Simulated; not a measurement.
A set of 12 reactions (ligand exchange), with CCSD(T)/CBS values in kJ/mol:

| reaction | ΔE |
| --- | --- |
| `O=C(O)C[SiH2]F` + `CN[SiH3]` → `CN([SiH3])[SiH2]F` + `CC(=O)O` | -81.4 |
| `[OH][GaH][GaH2]` + `O[Si](O)(O)O` → `O[Si](O)(O)[O][GaH2]` + `[OH][GaH2]` | -55.0 |
| `B[SiH2]C` + `[OH][GeH2][F]` → `B[O][GeH2][F]` + `C[SiH3]` | -164.2 |
| `OB(O)SC(F)(F)F` + `FC(F)(F)[SeH]` → `OB(O)[Se]C(F)(F)F` + `FC(F)(F)S` | 0.1 |
| `[F][AlH][CH](F)[SiH3]` + `[SiH3]C[AsH2]` → `[SiH3]C[AsH][SiH3]` + `F[CH2][AlH][F]` | -30.9 |
| `C[C]1([AlH2])C=C1` + `CCN` → `CC[NH][AlH2]` + `CC1C=C1` | -116.5 |
| `O[SiH2]B(F)Cl` + `C=N` → `C=NB(F)Cl` + `O[SiH3]` | -90.3 |
| `C[SiH](F)Cl` + `[NH2][AlH2]` → `C[SiH](Cl)[NH][AlH2]` + H–F | 71.4 |
| `C[C](=O)[SnH3]` + `O[SiH3]` → `[SiH3][O][SnH3]` + `CC=O` | -62.4 |
| `[NH2][GeH3]` + `N=CBO` → `OB/C=[N]/[GeH3]` + NH₃ | 9.4 |
| `[BH2][GaH][SiH2]C` + `CN[SiH3]` → `C[SiH2]N(C)[SiH3]` + `[BH2][GaH2]` | -40.9 |
| `[F][Ge]([F])([F])[F]` + `N=C=O` → `O=C=[N][Ge]([F])([F])[F]` + H–F | 4.6 |

Isolated molecules relaxed with PBE0-D4/def2-TZVP; ΔE leaves out vibrations. CCSD(T)/CBS adds triple-zeta CCSD(T) − MP2 to the extrapolated MP2 energy (def2 sets, frozen cores). This one scheme is used for every species. DFT in def2-TZVPP. B3LYP here is the variant with VWN-RPA as its local correlation; programs differ in this. Elements past krypton have def2 core potentials. For As, Ga, Ge, Se, Sn outer-core shells are correlated without core-valence functions, which leaves a few kJ/mol of doubt a bond. Scalar relativity is left out up to krypton. Each species was taken in one conformer, which may not be the lowest. Close contacts that the SMILES don't draw, and that count in the energies: Ga···O 2.20 Å in `O[Si](O)(O)[O][GaH2]`.

Give the mean, mean absolute and largest difference (level minus CCSD(T)/CBS, kJ/mol) for: PBE-D4, r2SCAN-D4, PBE0-D4, B3LYP-D4, ωB97X-V, B2PLYP, r2SCAN, PBE0, B3LYP, MP2/def2-TZVPP, SCS-MP2/def2-TZVPP, CCSD(T)/def2-TZVPP, HF/CBS(def2), MP2/CBS(def2). (Best estimate.)

Computed: 
```json
{"level": "PBE-D4", "mean": "6.6", "mean absolute": "7.1", "largest": "17.9"}
{"level": "r2SCAN-D4", "mean": "2.4", "mean absolute": "4.9", "largest": "14.5"}
{"level": "PBE0-D4", "mean": "3.8", "mean absolute": "4.8", "largest": "11.3"}
{"level": "B3LYP-D4", "mean": "0.9", "mean absolute": "4.3", "largest": "-9.1"}
{"level": "ωB97X-V", "mean": "1.6", "mean absolute": "3.6", "largest": "9.9"}
{"level": "B2PLYP", "mean": "0.7", "mean absolute": "4.4", "largest": "11.5"}
{"level": "r2SCAN", "mean": "3.1", "mean absolute": "5.5", "largest": "15.8"}
{"level": "PBE0", "mean": "5.6", "mean absolute": "6.6", "largest": "16.5"}
{"level": "B3LYP", "mean": "4.2", "mean absolute": "7.8", "largest": "18.2"}
{"level": "MP2/def2-TZVPP", "mean": "-4.0", "mean absolute": "4.3", "largest": "-12.5"}
{"level": "SCS-MP2/def2-TZVPP", "mean": "-3.5", "mean absolute": "4.7", "largest": "-12.1"}
{"level": "CCSD(T)/def2-TZVPP", "mean": "-0.6", "mean absolute": "1.9", "largest": "-7.2"}
{"level": "HF/CBS(def2)", "mean": "-3.2", "mean absolute": "9.6", "largest": "-26.0"}
{"level": "MP2/CBS(def2)", "mean": "-3.5", "mean absolute": "3.5", "largest": "-8.3"}
```

The largest T1 diagnostic in the set is 0.018, for `N=C=O` (customary mark 0.02).

CCSD(T)/CBS is a level of theory with its own doubt, and the functionals carry their triple-zeta basis error, so these figures describe this set and don't rank the functionals.

Wall times of runs on species here (2 to 16 atoms): PBE-D4/def2-TZVPP single point (45 runs), 0.2 to 8.5 s each on 2 to 4 threads, plus one NVIDIA H100 GPU for 4 of the runs; PBE0-D4/def2-TZVPP single point (45 runs), 0.15 to 14 s each on 2 to 4 threads, plus one NVIDIA H100 GPU for 4 of the runs; r2SCAN-D4/def2-TZVPP single point (45 runs), 0.5 to 15 s each on 2 to 4 threads, plus one NVIDIA H100 GPU for 4 of the runs; wB97X-V/def2-TZVPP single point (45 runs), 0.4 to 15 s each on 2 to 4 threads, plus one NVIDIA H100 GPU for 4 of the runs; CCSD(T)/def2-TZVPP single point (45 runs), 0.25 s to 10 min each on 2 to 4 threads, plus one NVIDIA H100 GPU for 6 of the runs; PBE0-D4/def2-TZVP vibrational analysis (35 runs), 1.2 s to 4.1 min each on 2 to 4 threads, plus one NVIDIA H100 GPU for 2 of the runs. They ran on various AMD EPYC, Arm Neoverse and Intel Xeon processors (where recorded). Some hosts and some GPUs were shared, and the program was a development build.
